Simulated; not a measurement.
Results of a calculation; reference values are marked as such.
Species: the barium ion Ba11+. Configuration: [Kr] 4d9.

Level of theory: scalar-relativistic Kohn-Sham, PBE, spin-polarised, spherical densities, finite nucleus; open shells are filled with parallel spins first (spin-orbit coupling, left out, can overturn this in heavy ions); Fermi nuclear charge, rms radius 4.8378 fm (a radial shooting solver on a logarithmic mesh with Libxc functionals).

Energy parts (hartree):
| part | energy |
|---|---|
| total | -8100.7065 |
| kinetic | 8552.6898 |
| electron-nucleus | -19304.3151 |
| Hartree | 2842.5994 |
| exchange-correlation | -191.6807 |

Orbitals (lengths in bohr, moments of r in powers of bohr; <r^-3> diverges for s and p1/2):
| orbital | occ. | eigenvalue (hartree) | <r^4> | <r^-3> |
|---|---|---|---|---|
| 1s up | 1 | -1375.895 | 2.074e-06 | - |
| 1s down | 1 | -1375.894 | 2.074e-06 | - |
| 2s up | 1 | -223.0787 | 0.0003465 | - |
| 2s down | 1 | -223.0620 | 0.0003465 | - |
| 2p up | 3 | -200.7438 | 0.0002522 | 7027 |
| 2p down | 3 | -200.7308 | 0.0002522 | 7028 |
| 3s up | 1 | -52.22742 | 0.01431 | - |
| 3s down | 1 | -52.21957 | 0.01430 | - |
| 3p up | 3 | -45.06501 | 0.01495 | 1385 |
| 3p down | 3 | -45.05604 | 0.01494 | 1385 |
| 3d up | 5 | -34.67306 | 0.01260 | 190.6 |
| 3d down | 5 | -34.65892 | 0.01259 | 190.6 |
| 4s up | 1 | -15.25808 | 0.3573 | - |
| 4s down | 1 | -15.21075 | 0.3577 | - |
| 4p up | 3 | -12.90951 | 0.4569 | 301.3 |
| 4p down | 3 | -12.86254 | 0.4579 | 301.2 |
| 4d up | 5 | -9.47233 | 0.6974 | 34.94 |
| 4d down | 4 | -9.42687 | 0.7013 | 34.90 |

The highest occupied level is 4d down at -256.52 eV. The spin density at the nucleus is -1.453 e/bohr^3 (1s -0.098, 2s -1.334, 3s 0.145, 4s -0.166). The density falls to 0.001 e/bohr^3 at r = 1.98 bohr. Summed over all electrons, <r^2> = 12.08 bohr^2, which gives a Langevin (diamagnetic) susceptibility term of -9.57 x 10^-6 cm^3/mol. The electron density at the nucleus is 3.341e+05 e/bohr^3 (large components only).

The calculation behind this took 0.21 s of wall time on one thread (processor not recorded).
